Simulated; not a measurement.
Reactions of Cl$_{2}$FHOSi (`O[Si](F)(Cl)Cl`).

Calculated with an electronic-structure code (gas phase, PBE0-D4/def2-TZVP geometries, no zero-point term in ΔE). CCSD(T)/CBS is the MP2 limit (def2-TZVPP, def2-QZVPP) plus CCSD(T) − MP2 in def2-TZVPP, frozen cores. This one scheme is used for every species, atoms too. DFT in def2-TZVPP. No spin–orbit coupling; open shells (•) take unrestricted orbitals. Spin–orbit coupling would lower the free atoms: a little for Cl. def2 core potentials past Kr. For Br, I, In, Sn outer-core shells are correlated without core-valence functions, so the limit isn't a true one: a few kJ/mol of doubt a bond, and 10 to 20 or more in all where bonds break to atoms. Scalar relativity is left out up to krypton. Each species was taken in one conformer, which may not be the lowest.

| reaction | PBE-D4 (eV) | CCSD(T)/CBS(def2) (eV) |
| --- | --- | --- |
| `O[Si](F)(Cl)Cl` + `CB(O)F` → `O[SiH](Cl)Cl` + `OB(F)CF` | 2.39 | 2.58 |
| `O[Si](F)(Cl)Cl` + `O[SiH](O)C[SiH](O)Cl` → `O[SiH](Cl)[Si](O)(Cl)Cl` + `O[SiH](O)CF` | 2.93 | 3.28 |
| `O[Si](F)(Cl)Cl` + `[F][In]([O][SiH3])[O][SiH3]` → `O[Si](F)(Cl)O[SiH3]` + `[F][In]([Cl])[O][SiH3]` | -1.03 | -1.10 |
| `O[Si](F)(Cl)Cl` + `[OH]`• → `[O][Si](F)(Cl)Cl`• + H₂O | 0.00 | 0.23 |
| `O[Si](F)(Cl)Cl` + `C#[C][SnH]([CH3])[CH3]` → `C#C[Si](F)(Cl)Cl` + `[CH3][SnH]([CH3])[OH]` | 0.62 | 0.75 |
| `O[Si](F)(Cl)Cl` → Cl• + `O[Si](F)Cl`• | 4.95 | 5.14 |
| `O[Si](F)(Cl)Cl` + HBr → `O[Si](F)(Cl)Br` + HCl | 0.07 | 0.06 |
| `O[Si](F)(Cl)Cl` + `C=N` → `C=N[Si](O)(F)Cl` + HCl | 0.47 | 0.45 |
| `O[Si](F)(Cl)Cl` → `Cl[Si]Cl` + `OF` | 7.86 | 8.57 |
| `O[Si](F)(Cl)Cl` + HI → `F[Si](Cl)(Cl)I` + H₂O | 0.26 | 0.34 |

Largest T1 diagnostic: 0.016, for `[F][In]([O][SiH3])[O][SiH3]`.

Wall-clock times of runs on species here (2 to 14 atoms): PBE-D4/def2-TZVPP single point (26 runs), 0.25 to 11 s each on 2 to 4 threads, plus one NVIDIA H100 GPU for 5 of the runs; PBE0-D4/def2-TZVP vibrational analysis (19 runs), 0.8 s to 3.1 min each on 2 to 4 threads. They ran on various AMD EPYC, Arm Neoverse and Intel Xeon processors (where recorded). Some hosts and some GPUs were shared, so the times are rough. The program was a development build.
